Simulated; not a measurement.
**Nudged elastic band run: ClGe$_{3}$H$_{9}$**

Input:

```yaml
crystal:
  periodic: [false, false, false]
  atoms:
    - { symbol: Ge, position_ang: [-0.063098, 0.057454, -0.052217] }
    - { symbol: H, position_ang: [-0.016636, -0.04167, 1.51186] }
    - { symbol: Ge, position_ang: [2.228057, 0.160942, -0.899657] }
    - { symbol: H, position_ang: [2.812556, -1.266751, -1.040275] }
    - { symbol: H, position_ang: [2.234737, 0.847954, -2.292358] }
    - { symbol: H, position_ang: [3.122581, 0.985148, 0.064961] }
    - { symbol: H, position_ang: [-0.81775, 1.383982, -0.355571] }
    - { symbol: Ge, position_ang: [-1.31219, -1.860714, -0.912199] }
    - { symbol: H, position_ang: [-2.469514, -2.230918, 0.055618] }
    - { symbol: H, position_ang: [-1.918827, -1.50118, -2.296523] }
    - { symbol: H, position_ang: [-0.376308, -3.084896, -1.076317] }
    - { symbol: Cl, position_ang: [1.536923, -2.755511, 1.912931] }
    - { symbol: H, position_ang: [0.894768, -1.63184, 2.072948] }
basis:
  gaussian: { orbitals: def2-SVP }
hamiltonian:
  xc: pbe
neb:
  order_check: false
  images: 8
  f_tol: 0.05
  max_iterations: 60
  climbing: false
  final_atoms:
    - { symbol: Ge, position_ang: [0.3509863, -0.71625748, -0.17530234] }
    - { symbol: H, position_ang: [-0.14067715, 0.39658094, 4.06529577] }
    - { symbol: Ge, position_ang: [2.36793849, -0.03335075, -1.3812372] }
    - { symbol: H, position_ang: [3.0746085, -1.29051392, -1.94784964] }
    - { symbol: H, position_ang: [1.98947462, 0.90962781, -2.55569065] }
    - { symbol: H, position_ang: [3.32674425, 0.70853893, -0.41654313] }
    - { symbol: H, position_ang: [-0.35275252, 0.49540884, 0.50646661] }
    - { symbol: Ge, position_ang: [-1.23790984, -2.09601283, -1.42448481] }
    - { symbol: H, position_ang: [-2.38020988, -2.56057639, -0.48424437] }
    - { symbol: H, position_ang: [-1.84022582, -1.27679639, -2.6008604] }
    - { symbol: H, position_ang: [-0.49982887, -3.3356429, -1.9948788] }
    - { symbol: Cl, position_ang: [1.05729821, -1.98556829, 1.49693081] }
    - { symbol: H, position_ang: [0.13985271, -0.15343755, 3.60559915] }
  initial_path:
    images:
      - { positions_ang: [[-0.063098, 0.057454, -0.052217], [-0.016636, -0.04167, 1.51186], [2.228057, 0.160942, -0.899657], [2.812556, -1.266751, -1.040275], [2.234737, 0.847954, -2.292358], [3.122581, 0.985148, 0.064961], [-0.81775, 1.383982, -0.355571], [-1.31219, -1.860714, -0.912199], [-2.469514, -2.230918, 0.055618], [-1.918827, -1.50118, -2.296523], [-0.376308, -3.084896, -1.076317], [1.536923, -2.755511, 1.912931], [0.894768, -1.63184, 2.072948]] }
      - { positions_ang: [[-0.0481421, 0.04448, -0.03833046], [-0.01102693, -0.03724939, 1.60036955], [2.23638329, 0.12477506, -0.87622791], [2.79739637, -1.31034276, -1.0291872], [2.25662422, 0.82607443, -2.26032826], [3.13565061, 0.92343079, 0.10290284], [-0.79637407, 1.35922155, -0.3855117], [-1.27313326, -1.87957848, -0.88897148], [-2.32838775, -2.32853308, 0.12578405], [-1.98097839, -1.50555171, -2.19810011], [-0.31814536, -3.04478394, -1.16382533], [1.40300608, -2.63504047, 1.66083287], [0.78242629, -1.474902, 2.04379414]] }
      - { positions_ang: [[-0.03318621, 0.03150599, -0.02444391], [-0.00541785, -0.03282878, 1.6888791], [2.24470959, 0.08860811, -0.85279882], [2.78223675, -1.35393452, -1.01809941], [2.27851143, 0.80419486, -2.22829853], [3.14872023, 0.86171359, 0.14084469], [-0.77499815, 1.33446111, -0.4154524], [-1.23407653, -1.89844297, -0.86574397], [-2.1872615, -2.42614816, 0.19595011], [-2.04312978, -1.50992341, -2.09967722], [-0.25998272, -3.00467188, -1.25133365], [1.26908915, -2.51456994, 1.40873473], [0.67008458, -1.31796399, 2.01464027]] }
      - { positions_ang: [[-0.01823031, 0.01853199, -0.01055737], [0.00019122, -0.02840817, 1.77738864], [2.25303588, 0.05244117, -0.82936973], [2.76707712, -1.39752628, -1.00701161], [2.30039865, 0.78231529, -2.19626879], [3.16178984, 0.79999638, 0.17878653], [-0.75362222, 1.30970066, -0.4453931], [-1.19501979, -1.91730745, -0.84251645], [-2.04613525, -2.52376325, 0.26611616], [-2.10528117, -1.51429512, -2.00125433], [-0.20182008, -2.96455981, -1.33884198], [1.13517223, -2.39409942, 1.1566366], [0.55774288, -1.16102599, 1.98548641]] }
      - { positions_ang: [[-0.00327441, 0.00555798, 0.00332918], [0.0058003, -0.02398755, 1.86589819], [2.26136217, 0.01627422, -0.80594063], [2.75191749, -1.44111804, -0.99592382], [2.32228587, 0.76043572, -2.16423905], [3.17485946, 0.73827917, 0.21672838], [-0.7322463, 1.28494021, -0.4753338], [-1.15596306, -1.93617194, -0.81928893], [-1.905009, -2.62137833, 0.33628221], [-2.16743255, -1.51866683, -1.90283144], [-0.14365744, -2.92444775, -1.42635031], [1.0012553, -2.27362889, 0.90453847], [0.44540117, -1.00408798, 1.95633255]] }
      - { positions_ang: [[0.04273496, -0.08040996, -0.01034697], [-0.00798205, 0.02470699, 2.14961328], [2.27690456, -0.00531386, -0.85944954], [2.78103444, -1.44375837, -1.09676544], [2.29503449, 0.76728837, -2.19349824], [3.19754426, 0.70754483, 0.16322792], [-0.68057991, 1.18620986, -0.37955184], [-1.1477097, -1.96231625, -0.87620958], [-1.89508632, -2.65800704, 0.27629751], [-2.15869909, -1.49373531, -1.9366467], [-0.15738198, -2.95230852, -1.52841273], [0.94796366, -2.1880797, 0.85831622], [0.36152169, -0.83982104, 2.12662712]] }
      - { positions_ang: [[0.11979779, -0.23937184, -0.05158582], [-0.04115583, 0.11767548, 2.6285339], [2.29966305, -0.01232308, -0.98989646], [2.85442796, -1.40544726, -1.30953649], [2.21864452, 0.80287323, -2.28404634], [3.22984426, 0.70779336, 0.01828516], [-0.59862306, 1.01350961, -0.15804723], [-1.17025974, -1.9957404, -1.01327838], [-2.01636721, -2.63364938, 0.08616204], [-2.07908077, -1.43950058, -2.10270013], [-0.2429937, -3.04814212, -1.64502925], [0.9752973, -2.13745184, 1.01796987], [0.30610445, -0.66822517, 2.49637013]] }
      - { positions_ang: [[0.19686063, -0.39833372, -0.09282466], [-0.0743296, 0.21064397, 3.10745452], [2.32242153, -0.01933231, -1.12034337], [2.92782147, -1.36713615, -1.52230754], [2.14225456, 0.83845809, -2.37459444], [3.26214425, 0.70804188, -0.1266576], [-0.51666622, 0.84080935, 0.06345739], [-1.19280977, -2.02916454, -1.15034719], [-2.1376481, -2.60929172, -0.10397343], [-1.99946246, -1.38526585, -2.26875355], [-0.32860543, -3.14397571, -1.76164577], [1.00263093, -2.08682399, 1.17762351], [0.2506872, -0.4966293, 2.86611313]] }
      - { positions_ang: [[0.27392346, -0.5572956, -0.1340635], [-0.10750338, 0.30361245, 3.58637515], [2.34518001, -0.02634153, -1.25079029], [3.00121499, -1.32882504, -1.73507859], [2.06586459, 0.87404295, -2.46514255], [3.29444425, 0.7082904, -0.27160036], [-0.43470937, 0.66810909, 0.284962], [-1.2153598, -2.06258869, -1.287416], [-2.25892899, -2.58493405, -0.2941089], [-1.91984414, -1.33103112, -2.43480697], [-0.41421715, -3.23980931, -1.87826229], [1.02996457, -2.03619614, 1.33727716], [0.19526996, -0.32503343, 3.23585614]] }
      - { positions_ang: [[0.3509863, -0.71625748, -0.17530234], [-0.14067715, 0.39658094, 4.06529577], [2.36793849, -0.03335075, -1.3812372], [3.0746085, -1.29051392, -1.94784964], [1.98947462, 0.90962781, -2.55569065], [3.32674425, 0.70853893, -0.41654313], [-0.35275252, 0.49540884, 0.50646661], [-1.23790984, -2.09601283, -1.42448481], [-2.38020988, -2.56057639, -0.48424437], [-1.84022582, -1.27679639, -2.6008604], [-0.49982887, -3.3356429, -1.9948788], [1.05729821, -1.98556829, 1.49693081], [0.13985271, -0.15343755, 3.60559915]] }
```

Launched with:

```bash
$ dft run input.yaml --threads 4 --pin off --max-ram 5120MiB --backend cpu --events-out ev --progress --plain --runs-dir out
```

Output, in part (warnings, iteration lines, the closing report on the highest movable image, with atoms numbered from 0):

```
NEB end point (image 0): max|allowed force component| = 2.646e-2 eV/Å (the criterion of neb.relax_end_points is 1.000e-2)
NEB end point (image 9): max|allowed force component| = 2.597e-2 eV/Å (the criterion of neb.relax_end_points is 1.000e-2)
NEB iter   1: max|band force component| = 2.671e0 eV/Å  barrier→ = 2.6902 eV  barrier← = 3.1285 eV  Δτ_max = 0.2000 Å  (258 SCF iters)
NEB iter   2: max|band force component| = 1.858e0 eV/Å  barrier→ = 1.8476 eV  barrier← = 2.2859 eV  Δτ_max = 0.2000 Å  (238 SCF iters)
NEB iter   3: max|band force component| = 1.647e0 eV/Å  barrier→ = 1.6032 eV  barrier← = 2.0415 eV  Δτ_max = 0.2000 Å  (221 SCF iters)
NEB iter   4: max|band force component| = 1.008e0 eV/Å  barrier→ = 1.3347 eV  barrier← = 1.7730 eV  Δτ_max = 0.2000 Å  (222 SCF iters)
NEB iter   5: max|band force component| = 1.038e0 eV/Å  barrier→ = 1.2233 eV  barrier← = 1.6616 eV  Δτ_max = 0.1079 Å  (219 SCF iters)
NEB iter   6: max|band force component| = 6.480e-1 eV/Å  barrier→ = 1.2702 eV  barrier← = 1.7085 eV  Δτ_max = 0.1004 Å  (213 SCF iters)
NEB iter   7: max|band force component| = 3.938e-1 eV/Å  barrier→ = 1.2534 eV  barrier← = 1.6917 eV  Δτ_max = 0.0657 Å  (208 SCF iters)
NEB iter   8: max|band force component| = 2.011e-1 eV/Å  barrier→ = 1.2153 eV  barrier← = 1.6535 eV  Δτ_max = 0.0671 Å  (208 SCF iters)
NEB iter   9: max|band force component| = 1.268e-1 eV/Å  barrier→ = 1.1423 eV  barrier← = 1.5806 eV  Δτ_max = 0.0651 Å  (206 SCF iters)
NEB iter  10: max|band force component| = 1.183e-1 eV/Å  barrier→ = 1.0943 eV  barrier← = 1.5325 eV  Δτ_max = 0.0617 Å  (208 SCF iters)
NEB iter  11: max|band force component| = 6.857e-2 eV/Å  barrier→ = 1.0797 eV  barrier← = 1.5179 eV  Δτ_max = 0.0623 Å  (206 SCF iters)
NEB iter  12: max|band force component| = 5.933e-2 eV/Å  barrier→ = 1.0602 eV  barrier← = 1.4984 eV  Δτ_max = 0.0288 Å  (205 SCF iters)
NEB iter  13: max|band force component| = 3.388e-2 eV/Å  barrier→ = 1.0681 eV  barrier← = 1.5064 eV  Δτ_max = 0.0000 Å  (419 SCF iters)
Total energy: -182166.31617541 eV, -6694.4886426823 hartree
Atom 0 at     0.094232    -0.234735    -0.022581 Å, force    -0.306938     0.568913     0.190911 eV/Å
Atom 1 at    -0.036064     0.115072     1.695708 Å, force     0.077775    -0.241303    -0.744471 eV/Å
Atom 2 at     2.392275     0.059376    -0.893346 Å, force    -0.108406     0.018169     0.131066 eV/Å
Atom 3 at     3.032873    -1.272753    -1.367196 Å, force    -0.133180     0.014946     0.074310 eV/Å
Atom 4 at     2.343737     1.046184    -2.098284 Å, force    -0.042494    -0.028339     0.051676 eV/Å
Atom 5 at     3.261617     0.682416     0.225151 Å, force     0.033766     0.010326     0.015787 eV/Å
Atom 6 at    -0.689373     1.087110    -0.173924 Å, force    -0.257815     0.473725    -0.504497 eV/Å
Atom 7 at    -1.310826    -2.068528    -0.936219 Å, force     0.057032     0.109405     0.157503 eV/Å
Atom 8 at    -2.222582    -2.620837     0.184927 Å, force    -0.024929    -0.014550     0.023050 eV/Å
Atom 9 at    -2.206713    -1.477943    -2.067797 Å, force     0.059682     0.022086     0.063173 eV/Å
Atom 10 at    -0.468793    -3.230451    -1.533129 Å, force     0.058583     0.131312     0.097295 eV/Å
Atom 11 at     1.176817    -2.166441     1.702510 Å, force     0.087402    -0.080796     0.793363 eV/Å
Atom 12 at     0.488097    -0.856469     1.977382 Å, force     0.499520    -0.983895    -0.349166 eV/Å
Dipole moment:    -0.110365     0.201077    -0.233876 e Å
```

The forces met the threshold. No image climbed, so the highest image needn't sit at the top of the path. The orbitals stay closed-shell, which can raise the energy where a bond breaks towards radicals; this wasn't checked here.

Final band (atoms are numbered from 1 in the order of the input):

| image | path coordinate (Å) | energy (kJ/mol) | Ge1–H2 (Å) | Cl12–H13 (Å) | Ge1–Cl12 (Å) |
| --- | --- | --- | --- | --- | --- |
| 0 | 0.00 | 0.0 | 1.57 | 1.30 | 3.79 |
| 1 | 0.72 | 0.2 | 1.57 | 1.30 | 3.73 |
| 2 | 1.44 | 11.3 | 1.58 | 1.32 | 3.33 |
| 3 | 2.15 | 103.1 | 1.76 | 1.51 | 2.81 |
| 4 | 2.87 | 92.2 | 2.20 | 2.02 | 2.48 |
| 5 | 3.59 | 11.6 | 2.73 | 2.28 | 2.28 |
| 6 | 4.31 | -25.1 | 3.22 | 2.53 | 2.23 |
| 7 | 5.02 | -37.4 | 3.66 | 2.73 | 2.22 |
| 8 | 5.74 | -41.6 | 4.02 | 2.87 | 2.22 |
| 9 | 6.46 | -42.3 | 4.41 | 2.94 | 2.22 |

Time of the run: 3.9 min on 4 threads of Arm Neoverse V2, on a shared host, peak memory 0.29 GiB.
